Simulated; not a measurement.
Results of a calculation; reference values are marked as such.
Task: The mean radii <r> (bohr) of the occupied orbitals of an atom or ion are listed with their occupations. Code: a radial shooting solver on a logarithmic mesh with Libxc functionals. Model: scalar-relativistic Kohn-Sham, PBEsol, spin-unpolarised, spherical densities, finite nucleus; Fermi nuclear charge, rms radius of each element as measured or else 0.836 A^(1/3) + 0.57 fm.

orbital  occ.      <r>
1s          2  0.01240
2s          2  0.05200
2p          6  0.04936
3s          2   0.1344
3p          6   0.1401
3d         10   0.1278
4s          2   0.2890
4p          6   0.3141
4d         10   0.3247
4f         14   0.3156
5s          2   0.5891
5p          6   0.6664
5d         10   0.7713
6s          2    1.292
6p          6    1.629
5f          9    1.147
6d          2    2.863

Name the element and its charge.

Result: Z = 98, californium, charge +1: Cf+ in [Rn] 5f9 6d2. The 1s radius gives Z: for a bare nucleus <r> = (2 gamma + 1)/(2Z) with gamma = sqrt(1 - (Z/c)^2), 0.01223 bohr for Z = 98, and screening makes it slightly larger (0.01240 here). The occupations add up to 97, and the charge is Z minus that.

Time and hardware: the calculation behind this took 0.25 s of wall time on one thread of Arm Neoverse N1. The host was shared with other jobs.
